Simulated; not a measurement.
Species: U II. Configuration: [Rn] 5f3 7s2.

Method: Dirac Kohn-Sham, HCTH/407, spin-unpolarised, spherical densities, point nucleus; open shells fill j = l - 1/2 first; computed with a radial shooting solver on a logarithmic mesh with Libxc functionals.

Energy parts (eV):
part                       energy
total                  -764563.55
kinetic                 938162.65
electron-nucleus      -1974097.56
Hartree                 284796.78
exchange-correlation    -13425.42

Orbitals (lengths in bohr, moments of r in powers of bohr; <r^-3> diverges for s and p1/2; r(90%) holds 90 % of the orbital's charge):
orbital  occ.  eigenvalue (eV)      <r^2>      <r>  r(90%)  <r^-3>  small-component weight
1s1/2       2        -115815.8  0.0002615  0.01364  0.0253       -                1.28e-01
2s1/2       2        -21649.90   0.003853  0.05649  0.0894       -                3.01e-02
2p1/2       2        -20876.35   0.002656  0.04576  0.0775       -                3.02e-02
2p3/2       4        -17047.35   0.003821  0.05599  0.0910   35330                2.55e-02
3s1/2       2        -5473.714    0.02492   0.1471   0.217       -                1.03e-02
3p1/2       2        -5122.661    0.02239   0.1382   0.209       -                1.03e-02
3p3/2       4        -4239.880    0.02852   0.1566   0.235    8766                8.90e-03
3d3/2       4        -3685.440    0.02138   0.1350   0.210    1562                8.80e-03
3d5/2       6        -3506.138    0.02301   0.1404   0.217    1202                8.45e-03
4s1/2       2        -1401.321     0.1156   0.3197   0.458       -                3.75e-03
4p1/2       2        -1243.237     0.1153   0.3181   0.461       -                3.65e-03
4p3/2       4        -1012.677     0.1428   0.3546   0.512    2315                3.11e-03
4d3/2       4        -761.2329     0.1422   0.3512   0.520   387.0                2.91e-03
4d5/2       6        -718.7717     0.1509   0.3621   0.536   289.8                2.78e-03
4f5/2       6        -387.7865     0.1446   0.3513   0.545   71.54                2.44e-03
4f7/2       8        -376.6996     0.1489   0.3567   0.553   66.96                2.39e-03
5s1/2       2        -317.3842     0.4972   0.6668   0.941       -                1.21e-03
5p1/2       2        -255.9932     0.5407   0.6938   0.988       -                1.11e-03
5p3/2       4        -201.3245     0.6706   0.7730    1.10   546.6                9.27e-04
5d3/2       4        -111.5838     0.8520   0.8660    1.26   75.36                7.36e-04
5d5/2       6        -103.4625     0.9083   0.8942    1.30   55.63                6.96e-04
6s1/2       2         -55.3583      2.408    1.469    2.08       -                2.94e-04
6p1/2       2         -37.5597      3.015    1.639    2.35       -                2.35e-04
6p3/2       4         -28.4915      3.923    1.868    2.69   87.20                1.82e-04
5f5/2       3         -11.4220      2.502    1.424    2.30   5.960                3.06e-04
5f7/2       0         -10.5520      2.665    1.466    2.38   5.412                2.91e-04
7s1/2       2          -9.8564      15.57    3.727    5.39       -                4.61e-05

The highest occupied level is 7s1/2 at -9.856 eV. The configuration is held as typed, so some empty levels lie below it. The density falls to 0.001 e/bohr^3 at r = 4.98 bohr. Summed over all electrons, <r^2> = 83.83 bohr^2, which gives a Langevin (diamagnetic) susceptibility term of -66.4 x 10^-6 cm^3/mol.

Run time: the run behind this took 0.31 s on one thread (processor not recorded).
